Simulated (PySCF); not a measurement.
ThC: energy against distance

Set-up: basis Th ANO-RCC-VDZP, C ANO-RCC-VDZP; spin-free X2C with a Gaussian nucleus; PySCF 2.14. Energies in eV from Th (6d2 7s2) + C in their ground configurations at the same level. State: triplet, about 0.3 electrons in the 5f shell (Mulliken).

All columns are PBE0. A positive dipole means Th(−)C(+).

| R (Å) | E (eV) | μ (D) | Mulliken charge on Th (basis-dependent) | HOMO (eV) | LUMO (eV) | Mayer bond order | ⟨S²⟩ |
| --- | --- | --- | --- | --- | --- | --- | --- |
| 1.700 | -3.441 | -3.57 | -0.17 | -4.47 | -2.49 | 3.38 | 2.01 |
| 1.779 | -4.407 | -4.01 | -0.11 | -4.57 | -2.44 | 3.33 | 2.01 |
| 1.858 | -4.947 | -4.44 | -0.04 | -4.65 | -2.44 | 3.27 | 2.01 |
| 1.918 | -5.141 | -4.73 | 0.00 | -4.71 | -2.47 | 3.22 | 2.01 |
| 1.977 | -5.194 | -5.00 | 0.04 | -4.76 | -2.51 | 3.17 | 2.01 |
| 2.036 | -5.136 | -5.23 | 0.08 | -4.80 | -2.56 | 3.12 | 2.01 |
| 2.115 | -4.929 | -5.50 | 0.13 | -4.85 | -2.62 | 3.06 | 2.01 |
| 2.214 | -4.522 | -5.72 | 0.17 | -4.70 | -2.69 | 2.96 | 2.03 |
| 2.333 | -3.922 | -5.57 | 0.22 | -4.67 | -2.66 | 2.70 | 2.25 |
| 2.491 | -3.149 | -5.02 | 0.27 | -4.54 | -2.61 | 2.12 | 2.79 |

A fit through these points gives, at Re = 1.973 Å, μ = -4.98 D and dμ/dR = -4.27 D/Å; the reduced mass is 11.41 u.

Q: How strong is the fundamental in the double-harmonic approximation, I = 42.26·(dμ/dR)²/μred km/mol?

A: I = 42.26·(-4.27)²/11.41 = 67.5 km/mol at PBE0.

⟨S²⟩ of the unrestricted solution departs from its pure value on part of the curve, where spin states mix. These are scalar-relativistic numbers at best; spin–orbit coupling would shift them, the dissociation energy most. The state is the lowest single determinant that the PBE0 search found; with open d or f shells the true ground state can be another one.
